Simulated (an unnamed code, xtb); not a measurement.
Relative energy of two isomers of C7H5ClO

Structure a is `O=c1cccccc1Cl`, a singlet and structure b is `O=C=C1C=CC=C[C@@H]1Cl`, a singlet. Both are isolated molecules in the gas phase, relaxed with B3LYP-D3(BJ)/def2-SVP.

Quicker runs give these differences E(b) − E(a): GFN2-xTB −0.2 kcal/mol; HF/STO-3G −5.8 kcal/mol (at GFN2-xTB geometries); r2SCAN-D4/def2-SVP +8.7 kcal/mol (at GFN2-xTB geometries).

**Question.** Estimate E(b) − E(a) at the level CCSD(T)/def2-SVP + ΔMP2/def2-TZVPP.

**Answer.** Calculated at CCSD(T)/def2-SVP + ΔMP2/def2-TZVPP: E(b) − E(a) = +6.7 kcal/mol, so structure a lies lower.

The same difference at several levels:

```
                             level               geometry  E(b) − E(a) (kcal/mol)  departure from the last row (kcal/mol)  job, with rough time for the two
                          GFN2-xTB               GFN2-xTB                      −0.2                                    −6.9                      optimisation
                         HF/STO-3G               GFN2-xTB                      −5.8                                   −12.5              single point, 0.54 s
                r2SCAN-D4/def2-SVP               GFN2-xTB                      +8.7                                    +1.9               single point, 5.2 s
             B3LYP-D3(BJ)/def2-SVP  B3LYP-D3(BJ)/def2-SVP                      +8.7                                    +1.9                optimisation, 48 s
                       HF/def2-SVP  B3LYP-D3(BJ)/def2-SVP                      +6.7                                    −0.1           part of the CCSD(T) run
                      MP2/def2-SVP  B3LYP-D3(BJ)/def2-SVP                      +5.6                                    −1.2           part of the CCSD(T) run
                  CCSD(T)/def2-SVP  B3LYP-D3(BJ)/def2-SVP                      +6.1                                    −0.6                      single point
CCSD(T)/def2-SVP + ΔMP2/def2-TZVPP  B3LYP-D3(BJ)/def2-SVP                      +6.7                                                     single point, 2.6 min
```

As drawn, both hold the same kinds of bond in the same numbers. Structure a has a 7-membered ring, b a 6-membered ring.

HF/STO-3G puts the two in the other order. GFN2-xTB finds them nearly level. The largest departure from CCSD(T)/def2-SVP + ΔMP2/def2-TZVPP is that of HF/STO-3G, 12.5 kcal/mol. The last row adds to CCSD(T) the change of the MP2 difference between the two basis sets, here +0.6 kcal/mol.

With thermal terms from frequencies at re-optimised GFN2-xTB minima (ideal gas, soft modes damped towards free rotors, one conformer each, 298.15 K, 1 atm): on the last row, ΔE + ΔZPE = +6.5, ΔH = +6.8, ΔG = +6.0 kcal/mol.

The correlated steps freeze 13 core orbitals. Mirror images aren't counted in ΔG. Run with the unnamed code, xtb 6.7.1; the last row on 4 threads of Arm Neoverse V1 on a shared host.

Wall-clock times with 14 atoms in the input: unnamed code (10 runs), 0.26 to 59 s each. They ran on 4 threads of Arm Neoverse V1. The machines were shared, so the times are rough. The unnamed code was a development build.
